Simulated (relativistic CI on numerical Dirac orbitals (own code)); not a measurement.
Inner-shell lines of Nd XXX

Computed by Dirac-Coulomb-Breit CI, separate exchange-only KLI orbitals for each configuration, model QED, valence Slater integrals scaled by 0.9 (own radial code, finite nucleus).

Configuration list (outside the closed core 1s2 2p6 3s2 3p6 3d10): 2s2 4s2 4p, 2s 4s2 4p2, 2s 4s2 4p 5p, 2s2 4s 4p2, 2s 4s 4p3, 2s 4s 4p2 5p. Levels of other configurations are missing.

The table holds the strongest lines. The upper levels have an inner-shell vacancy. Auger decay, open to those above the ionisation limit, is not computed, and radiative decays to configurations outside the model are missing too. Absolute energies can be off by a few tenths of a per cent, and at this charge the scaling can make term splittings too narrow, so close lines can change order. LS names give the leading component, which can be well under half, for lower levels too. Brackets number the levels in order of energy.

| E (eV) | Upper | Lower | A (s⁻¹) | gA (s⁻¹) |
| --- | --- | --- | --- | --- |
| 7064.8 | 2s 4s 4p3 6S°_5/2 [19] | 2s2 4s 4p2 4P_5/2 [5] | 1.22e+13 | 7.30e+13 |
| 7066.5 | 2s 4s2 4p2 2P_1/2 [13] | 2s2 4s2 4p 2P°_3/2 [2] | 3.19e+13 | 6.38e+13 |
| 7068.4 | 2s 4s 4p3 4D°_1/2 [21] | 2s2 4s 4p2 2D_3/2 [6] | 3.15e+13 | 6.30e+13 |
| 7068.6 | 2s 4s2 4p2 4P_1/2 [11] | 2s2 4s2 4p 2P°_1/2 [1] | 4.58e+13 | 9.16e+13 |
| 7068.6 | 2s 4s2 4p2 2D_5/2 [14] | 2s2 4s2 4p 2P°_3/2 [2] | 2.85e+13 | 1.71e+14 |
| 7069.0 | 2s 4s 4p3 4S°_3/2 [20] | 2s2 4s 4p2 4P_5/2 [5] | 4.46e+13 | 1.79e+14 |
| 7069.5 | 2s 4s2 4p2 2D_3/2 [15] | 2s2 4s2 4p 2P°_3/2 [2] | 1.99e+13 | 7.97e+13 |
| 7069.8 | 2s 4s 4p3 2P°_3/2 [22] | 2s2 4s 4p2 2D_3/2 [6] | 2.61e+13 | 1.05e+14 |
| 7071.3 | 2s 4s 4p3 6S°_5/2 [19] | 2s2 4s 4p2 4P_3/2 [4] | 1.65e+13 | 9.90e+13 |
| 7075.4 | 2s 4s 4p3 4S°_3/2 [20] | 2s2 4s 4p2 4P_3/2 [4] | 1.94e+13 | 7.76e+13 |
| 7098.1 | 2s 4s2 4p2 2P_1/2 [13] | 2s2 4s2 4p 2P°_1/2 [1] | 5.61e+13 | 1.12e+14 |
| 7098.7 | 2s 4s 4p3 4S°_3/2 [20] | 2s2 4s 4p2 4P_1/2 [3] | 4.97e+13 | 1.99e+14 |
| 7099.7 | 2s 4s 4p3 4D°_5/2 [23] | 2s2 4s 4p2 4P_3/2 [4] | 2.31e+13 | 1.39e+14 |
| 7099.8 | 2s 4s2 4p2 4P_5/2 [16] | 2s2 4s2 4p 2P°_3/2 [2] | 1.69e+13 | 1.01e+14 |
| 7099.9 | 2s 4s 4p3 4P°_3/2 [28] | 2s2 4s 4p2 2D_3/2 [6] | 1.71e+13 | 6.82e+13 |
| 7100.1 | 2s 4s 4p3 4D°_7/2 [25] | 2s2 4s 4p2 4P_5/2 [5] | 2.32e+13 | 1.86e+14 |
| 7100.8 | 2s 4s2 4p2 2P_3/2 [17] | 2s2 4s2 4p 2P°_3/2 [2] | 7.70e+13 | 3.08e+14 |
| 7101.1 | 2s 4s2 4p2 2D_3/2 [15] | 2s2 4s2 4p 2P°_1/2 [1] | 5.15e+13 | 2.06e+14 |
| 7101.4 | 2s 4s 4p3 2P°_1/2 [29] | 2s2 4s 4p2 2D_3/2 [6] | 4.56e+13 | 9.13e+13 |
| 7103.0 | 2s 4s 4p3 4S°_3/2 [24] | 2s2 4s 4p2 4P_3/2 [4] | 4.88e+13 | 1.95e+14 |
| 7103.5 | 2s 4s 4p3 2D°_5/2 [26] | 2s2 4s 4p2 4P_5/2 [5] | 5.02e+13 | 3.01e+14 |
| 7103.6 | 2s 4s 4p3 2D°_3/2 [30] | 2s2 4s 4p2 2D_3/2 [6] | 5.14e+13 | 2.06e+14 |
| 7107.2 | 2s 4s2 4p2 2S_1/2 [18] | 2s2 4s2 4p 2P°_3/2 [2] | 4.06e+13 | 8.11e+13 |
| 7108.2 | 2s 4s 4p3 4D°_1/2 [21] | 2s2 4s 4p2 4P_1/2 [3] | 4.41e+13 | 8.82e+13 |
| 7112.4 | 2s 4s 4p3 4P°_1/2 [27] | 2s2 4s 4p2 4P_3/2 [4] | 3.62e+13 | 7.24e+13 |
| 7528.7 | 2s 4s 4p2 5p 4D°_7/2 [67] | 2s2 4s 4p2 4P_5/2 [5] | 1.07e+13 | 8.57e+13 |
| 7531.2 | 2s 4s 4p2 5p 2F°_5/2 [78] | 2s2 4s 4p2 2D_3/2 [6] | 1.17e+13 | 7.05e+13 |
| 7532.3 | 2s 4s 4p2 5p 2D°_5/2 [69] | 2s2 4s 4p2 4P_5/2 [5] | 1.08e+13 | 6.49e+13 |
| 7533.4 | 2s 4s2 4p 5p 2D_5/2 [46] | 2s2 4s2 4p 2P°_3/2 [2] | 1.17e+13 | 7.02e+13 |
| 7543.9 | 2s 4s 4p2 5p 4P°_3/2 [60] | 2s2 4s 4p2 4P_1/2 [3] | 1.84e+13 | 7.36e+13 |
| 7544.8 | 2s 4s 4p2 5p 4D°_5/2 [73] | 2s2 4s 4p2 4P_3/2 [4] | 1.96e+13 | 1.17e+14 |
| 7545.0 | 2s 4s 4p2 5p 4F°_5/2 [93] | 2s2 4s 4p2 2D_3/2 [6] | 1.09e+13 | 6.55e+13 |
| 7545.1 | 2s 4s 4p2 5p 4D°_7/2 [86] | 2s2 4s 4p2 4P_5/2 [5] | 2.02e+13 | 1.61e+14 |
| 7546.5 | 2s 4s2 4p 5p 2D_3/2 [44] | 2s2 4s2 4p 2P°_1/2 [1] | 2.24e+13 | 8.97e+13 |
| 7546.7 | 2s 4s2 4p 5p 2D_5/2 [52] | 2s2 4s2 4p 2P°_3/2 [2] | 2.14e+13 | 1.28e+14 |

Cost: the run behind this took 0.37 s (wall time) on one thread (processor not recorded).
